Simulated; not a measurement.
The numbers below are computed, except where a source is named.
Es60+, configuration [Kr] 4d3. Level of theory: scalar-relativistic Kohn-Sham, SCAN, spin-polarised, spherical densities, finite nucleus; open shells are filled with parallel spins first (spin-orbit coupling, left out, can overturn this in heavy ions); meta-GGA in the generalised Kohn-Sham scheme; Fermi nuclear charge, rms radius 5.85 fm (estimated from 0.836 A^(1/3) + 0.57 fm) (a radial shooting solver on a logarithmic mesh with Libxc functionals).

Normalised radial functions P(r) = r R(r), r in bohr:

r,4p down
0.001037,0.0180
0.001475,0.0312
0.002114,0.0546
0.003006,0.0935
0.004309,0.1601
0.006127,0.2648
0.008711,0.4223
0.01249,0.6411
0.01775,0.8769
0.02545,1.0210
0.03618,0.8494
0.05186,0.1391
0.07375,-0.9108
0.1049,-1.4112
0.1503,-0.3000
0.2137,1.6687
0.3063,2.1600
0.4356,0.9701
0.6243,0.1365
0.8877,0.0046

4p down: eigenvalue -4285.5 eV, 2 radial nodes at r = 0.0545, 0.159 bohr, <r> = 0.278 bohr, 90 % of the charge inside 0.397 bohr.

Empty levels of this run are not shown, since the potential may be unsettled where no density lies.

Cost: the run behind this took 0.15 s of wall time on one thread (processor not recorded).
